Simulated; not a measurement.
Values are calculated unless marked as measured or tabulated.
All-electron atom: Ac in [Rn] 6d1 7s2. Level of theory: Dirac Kohn-Sham, Wu-Cohen GGA, spin-unpolarised, spherical densities, finite nucleus; open shells fill j = l - 1/2 first; Fermi nuclear charge, rms radius 5.6697 fm (a radial shooting solver on a logarithmic mesh with Libxc functionals).

Unscreened Slater integrals over Kohn-Sham orbitals (hartree). Large and small components are both included. Empty in this configuration: 6d5/2.

integral,value
"F0(6d3/2,6d3/2)",0.26370
"F2(6d3/2,6d3/2)",0.13437
"F0(6d3/2,7s1/2)",0.22812
"G2(6d3/2,7s1/2)",0.090861
"F0(6d3/2,6p3/2)",0.31871
"F2(6d3/2,6p3/2)",0.14290
"G1(6d3/2,6p3/2)",0.15424
"G3(6d3/2,6p3/2)",0.095402
"F0(6d3/2,6p1/2)",0.32687
"G1(6d3/2,6p1/2)",0.12035
"F0(6d3/2,6d5/2)",0.25609
"F2(6d3/2,6d5/2)",0.12999
"G2(6d3/2,6d5/2)",0.12974
"G4(6d3/2,6d5/2)",0.084448
"F0(7s1/2,7s1/2)",0.20859
"F0(7s1/2,6p3/2)",0.25544
"G1(7s1/2,6p3/2)",0.028519
"F0(7s1/2,6p1/2)",0.25912
"G1(7s1/2,6p1/2)",0.017439
"F0(7s1/2,6d5/2)",0.22366
"G2(7s1/2,6d5/2)",0.094851
"F0(6p3/2,6p3/2)",0.43895
"F2(6p3/2,6p3/2)",0.23916
"F0(6p3/2,6p1/2)",0.46460
"G2(6p3/2,6p1/2)",0.24131
"F0(6p3/2,6d5/2)",0.30516
"F2(6p3/2,6d5/2)",0.13136
"G1(6p3/2,6d5/2)",0.13495
"G3(6p3/2,6d5/2)",0.083668
"F0(6p1/2,6p1/2)",0.49733
"F0(6p1/2,6d5/2)",0.31214
"G3(6p1/2,6d5/2)",0.064507
"F0(6d5/2,6d5/2)",0.24912
"F2(6d5/2,6d5/2)",0.12647
"F4(6d5/2,6d5/2)",0.082214

The calculation behind this took 0.21 s (wall time) on one thread (processor not recorded).
